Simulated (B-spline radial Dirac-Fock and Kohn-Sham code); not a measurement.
Form factor and incoherent scattering function of At⁶⁴⁺

System: At⁶⁴⁺, 1s2 2s2 2p6 3s2 3p6 3d3.

Calculated with a radial B-spline solver, using Dirac-Fock densities. f₀ is the Fourier transform of the spherical electron density, S the Waller-Hartree incoherent function, and s = sin θ/λ.

```csv
s (Å⁻¹),f₀,S
0,21.000,0.000
0.05,20.994,0.006
0.1,20.976,0.024
0.15,20.945,0.055
0.2,20.902,0.097
0.25,20.848,0.151
0.3,20.781,0.216
0.35,20.703,0.293
0.4,20.613,0.381
0.45,20.512,0.480
0.5,20.400,0.589
0.6,20.144,0.838
0.7,19.848,1.122
0.8,19.514,1.440
0.9,19.146,1.787
1,18.746,2.158
1.1,18.320,2.550
1.2,17.870,2.959
1.4,16.915,3.809
1.6,15.911,4.681
1.8,14.888,5.550
2,13.872,6.397
2.5,11.503,8.343
3,9.542,9.989
3.5,8.056,11.343
4,6.993,12.451
5,5.698,14.146
6,4.884,15.417
```

f₀ starts at the number of electrons, 21, and has fallen to half at s ≈ 2.76 Å⁻¹. The sum of ⟨r²⟩ over the electrons is 0.3327 bohr².
